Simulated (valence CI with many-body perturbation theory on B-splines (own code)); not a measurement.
The numbers below are computed, except where a source is named.
## Fr²³⁺: what each term of the Hamiltonian does

Method: relativistic CI+MBPT: four valence electrons over a frozen Dirac-Fock core [Kr] 4d10 4f14, radial functions for each j: 11 s, 11 p, 9 d, 7 f, 5 g, 2 h, 1 i, with the one-electron correlation potential Σ1, the two-electron term Σ2, the three-electron term Σ3, Breit, model QED; selected CI, second order for the rest (own B-spline code, finite nucleus).

No measured levels were compared; by estimate levels hold to about 250 cm⁻¹ or 0.2 % of their energy and the worst to 1 %, as in measured heavy ions of charge 2 to 7. The list stops below the first excitations out of the core.

Each rung adds one term. CI alone is the Dirac-Coulomb CI over the frozen core; QED comes last and gives the full result, which names the levels. Energies are above (5s^2 5p1/2^2) J=0 on the same rung, in cm⁻¹.

Levels are named by their leading jj configuration (3d3/2^4 stands for four electrons in 3d with j = 3/2), which in mixed levels can hold well under half, so a name can repeat and another be missing.

```tsv
Level	CI alone	Σ1	Σ2	Σ3	Breit	QED	Full
(5s^2 5p1/2 5p3/2) J=1	348177	+4844	+3026	+143	-4060	+275	352406
(5s^2 5p1/2 5p3/2) J=2	367486	+4878	+2396	+76	-4106	+273	371003
(5s^2 5p3/2^2) J=2	730668	+9742	+5095	+152	-8116	+530	738071
(5s^2 5p3/2^2) J=0	772770	+9802	+3629	+62	-8060	+521	778726
(5s 5p1/2^2 5p3/2) J=2	792765	+5644	+6130	+150	-1384	-3901	799403
```

The middle columns are the shifts that each term adds.

How does the ionisation energy move along the ladder, and which term matters most?

CI alone 672.50, + Σ1 675.28, + Σ2 676.00, + Σ3 675.93, + Breit 674.95, + QED 674.93 eV. The largest step is Σ1, 2.78 eV. NIST lists 690 ± 30 eV (theoretical).

Cost: the run behind this took 1.9 min on one thread of Arm Neoverse V1. The host was shared, so the time is rough.
